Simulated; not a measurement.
Species: neutral protactinium. Configuration: [Hg] 5f2 6p5 6d1 7s2 7d1 (not the ground configuration). Calculated with a radial shooting solver on a logarithmic mesh with Libxc functionals: Dirac Kohn-Sham, BLYP, spin-unpolarised, spherical densities, finite nucleus; open shells fill j = l - 1/2 first; Fermi nuclear charge, rms radius 5.6995 fm.

Normalised radial functions P(r) = r R(r) (large component), r in bohr:

```
   r/bohr * 6p3/2, o 7s1/2 (the largest magnitude, 0.832, reaches the edge; | marks zero, & curves that meet)
 0.001888                             *o
 0.002685                             *o
 0.003817                             * o
 0.005428                             |*o
 0.007718                             |&
  0.01106                             |o*
  0.01573                             o  *
  0.02237                            o|    *
   0.0318                           o |    *
  0.04522                           o |   *
   0.0643                             &
  0.09143                       *     |  o
     0.13                       *     |  o
   0.1848                           o |*
   0.2628                        o    |         *
   0.3737                             |o  *
   0.5314                 *           |      o
   0.7556                 *           |o
    1.074                    o        |         *
    1.528                       o     |                          *
    2.172                             |        o             *
    3.114                             |         *         o
    4.427                             | *             o
    6.295                             *     o
    8.951                             *o
    12.73                             &
     18.1                             &
    25.73                             &
    36.59                             &
```

6p3/2: eigenvalue -25.838 eV, 4 radial nodes at r = 0.0631, 0.177, 0.409, 0.934 bohr, <r> = 1.90 bohr, 90 % of the charge inside 2.74 bohr. 7s1/2: eigenvalue -7.352 eV, 6 radial nodes at r = 0.0157, 0.0644, 0.165, 0.363, 0.775, 1.78 bohr, <r> = 3.72 bohr, 90 % of the charge inside 5.34 bohr.

Time and hardware: the run behind this took 0.32 s (wall time) on one thread (processor not recorded).
